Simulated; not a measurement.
Removal energies from the nobelium ion No6+, [Rn] 5f10, by Delta-SCF beside the eigenvalue of the level emptied. Method: scalar-relativistic Kohn-Sham, r2SCAN, spin-polarised, spherical densities, finite nucleus; meta-GGA in the generalised Kohn-Sham scheme; Fermi nuclear charge, rms radius of each element as measured or else 0.836 A^(1/3) + 0.57 fm; computed with a radial shooting solver on a logarithmic mesh with Libxc functionals. Open shells are filled with parallel spins first.

removed from          final configuration  Delta-SCF (eV)  -eigenvalue (eV)
5f                               [Rn] 5f9          100.32            90.364
6p                          [Hg] 5f10 6p5          109.22            102.00
6s            [Xe] 4f14 5d10 5f10 6s1 6p6          154.35            146.15
5d             [Xe] 4f14 5d9 5f10 6s2 6p6          249.61            238.50

Time and hardware: 5 timed runs behind this took 0.29 to 0.31 s of wall time each (median 0.3 s), on one thread (processor not recorded).
